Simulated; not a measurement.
Values are calculated unless marked as measured or tabulated.
All-electron atom: Nd in [Xe] 4f4 6s2.

Level of theory: scalar-relativistic Kohn-Sham, PBEsol, spin-polarised, spherical densities, finite nucleus; open shells are filled with parallel spins first (spin-orbit coupling, left out, can overturn this in heavy ions); Fermi nuclear charge, rms radius 4.9123 fm (a radial shooting solver on a logarithmic mesh with Libxc functionals).

Energy parts (eV):
| part | energy |
|---|---|
| total | -261774.55 |
| kinetic | 278559.56 |
| electron-nucleus | -635882.51 |
| Hartree | 101499.70 |
| exchange-correlation | -5951.30 |

Orbitals (lengths in bohr, moments of r in powers of bohr):
| orbital | occ. | eigenvalue (eV) | <r^2> |
|---|---|---|---|
| 1s up | 1 | -43378.08 | 0.0007604 |
| 1s down | 1 | -43378.08 | 0.0007604 |
| 2s up | 1 | -7016.132 | 0.01204 |
| 2s down | 1 | -7016.116 | 0.01204 |
| 2p up | 3 | -6273.340 | 0.009627 |
| 2p down | 3 | -6273.329 | 0.009627 |
| 3s up | 1 | -1521.954 | 0.08115 |
| 3s down | 1 | -1520.879 | 0.08107 |
| 3p up | 3 | -1287.651 | 0.08118 |
| 3p down | 3 | -1286.581 | 0.08109 |
| 3d up | 5 | -962.1335 | 0.06888 |
| 3d down | 5 | -961.3025 | 0.06877 |
| 4s up | 1 | -303.2582 | 0.4167 |
| 4s down | 1 | -300.4089 | 0.4164 |
| 4p up | 3 | -226.5228 | 0.4711 |
| 4p down | 3 | -223.6531 | 0.4707 |
| 4d up | 5 | -117.4324 | 0.5812 |
| 4d down | 5 | -114.5410 | 0.5816 |
| 5s up | 1 | -41.1329 | 2.422 |
| 5s down | 1 | -39.2899 | 2.476 |
| 5p up | 3 | -22.6001 | 3.363 |
| 5p down | 3 | -21.1891 | 3.477 |
| 6s up | 1 | -3.5906 | 21.70 |
| 6s down | 1 | -3.4018 | 22.86 |
| 4f up | 4 | -2.5864 | 1.707 |
| 5d up | 0 | -2.1082 | 12.82 |
| 5d down | 0 | -1.6469 | 15.32 |
| 6p up | 0 | -1.2439 | 41.49 |
| 6p down | 0 | -1.1785 | 43.82 |
| 4f down | 0 | -0.1349 | 2.660 |

The highest occupied level is 4f up at -2.586 eV. The density falls to 0.001 e/bohr^3 at r = 5.36 bohr.

Timing: the run behind this took 0.37 s of wall time on one thread (processor not recorded).
